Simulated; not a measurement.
Trial structure: TeCl2, start shape: linear.

```xyz
3

Te     0.0000     0.0000     0.0000
Cl     0.0000     0.0000     2.3807
Cl     0.0000     0.0000    -2.3807
```
Charge 0, spin multiplicity 1.

Problem. Where does a relaxation with PBE/def2-TZVP with def2 ECPs, restricted take it?

Solution. After 4 energy evaluations the energy has fallen by 1.80 kcal/mol and the intended bonds are there, in a shape that is linear. The end point (D∞h): first-order saddle, 134i cm⁻¹. The lowest imaginary mode moves mainly Cl2, Cl3, Te1. The symmetry of the start probably held the run here. The two bends, which would be degenerate in a Σ state, are split (134i and 117.5 cm⁻¹): the restricted closed-shell solution breaks the cylindrical symmetry. The saddle order and the energy of the linear point belong to that solution; no triplet was tried.
Displaced along the imaginary mode, the structure relaxes by a further 32.7 kcal/mol and now the bonds are those of the previous point, in a shape that is bent, 100° (now against before: Cl–Te 2.35 against 2.46 Å; sorted bond angles differing by up to 80°). The end point (C2v): minimum.

Final geometry:
Bond lengths (Å): Te1–Cl2 2.348, Te1–Cl3 2.348; angles (°): Cl2–Te1–Cl3 100.5.

Bonds are judged by distance (1.2 times the sum of covalent radii, 1.32 for bridging hydrogen, 1.5 where pieces are held stiffly; atoms across a flat four-ring of two O, N, S or halogen bridges, and doubly bridged s-block atoms, are not joined).
